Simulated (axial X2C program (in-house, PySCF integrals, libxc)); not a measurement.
Spin–orbit effects down a group: molecules with P (ions), PBE0

All values come from calculations with an in-house all-electron X2C program for linear molecules (integrals from PySCF), spin-free (one-electron X2C) or two-component (2c: spin–orbit coupling with atomic mean-field Coulomb and Gaunt terms, which also bring small scalar terms), in Dyall basis sets with cores contracted in-house; open shells are unrestricted.

Basis sets: Ba dyall-cv3z, Be dyall-cv3z, Ca dyall-cv3z, Mg dyall-cv3z, P dyall-v3z, Ra dyall-v3z, Sr dyall-cv3z.

```tsv
molecule	spin-free state	Re (Å)	ωe (cm⁻¹)	De (eV)	2c state	Re 2c (Å)	ωe 2c (cm⁻¹)	De 2c (eV)
BeP⁺	M_S = 1, Λ = 0	2.014	660.3	2.66	Ω = 1	2.014	660.1	2.66
MgP⁺	M_S = 1, Λ = 0	2.440	360.1	1.50	Ω = 1	2.440	359.9	1.50
CaP⁺	?	?	?	?	?	?	?	?
SrP⁺	M_S = 1, Λ = 0	2.793	271.9	1.54	Ω = 1	2.793	271.9	1.54
BaP⁺	M_S = 1, Λ = 0	2.899	260.2	1.91	Ω = 1	2.898	260.4	1.91
RaP⁺	M_S = 1, Λ = 0	3.016	233.1	1.42	Ω = 1	3.011	234.0	1.44
```

**Question.** Estimate the 2c Re and ωe of CaP⁺ as the mean of its neighbours in the table.

**Answer.** Re ≈ 2.617 Å, ωe ≈ 315.9 cm⁻¹. The PBE0 runs give the row below, so the estimate misses by -0.026 Å and -13.3 cm⁻¹.

```tsv
molecule	spin-free state	Re (Å)	ωe (cm⁻¹)	De (eV)	2c state	Re 2c (Å)	ωe 2c (cm⁻¹)	De 2c (eV)
CaP⁺	M_S = 1, Λ = 0	2.643	329.2	1.66	Ω = 1	2.643	329.2	1.66
```

Fragments in 2c: P + Be+, P + Mg+, Ca+ + P, Sr+ + P, Ba+ + P, Ra+ + P. Each entry is the lowest single determinant of a limited PBE0 search at one distance. De goes to single-determinant-based atoms at the same level (for ions the charge split of lowest energy) and is withheld (n/a) where an atom does not fit its ground term or J level. Main or longest-lived isotopes. One determinant is a doubtful description, or other states lie close, for BeP⁺, MgP⁺, CaP⁺, SrP⁺, BaP⁺, RaP⁺; these need not be ground states, and all values refer to the states named. Some open-shell Ω = 0 determinants are out of reach, so the Ω given for BeP⁺, MgP⁺, CaP⁺, SrP⁺, BaP⁺, RaP⁺ need not be the lowest component. With several unpaired electrons the Ω given is that of one determinant, not necessarily of the lowest component.

Cost: 12 timed runs behind this (inputs of 2 atoms) needed 1.6 to 23 s of wall time each (median 4.9 s), on one thread of various Arm Neoverse processors. The hosts were shared, so the times are rough.
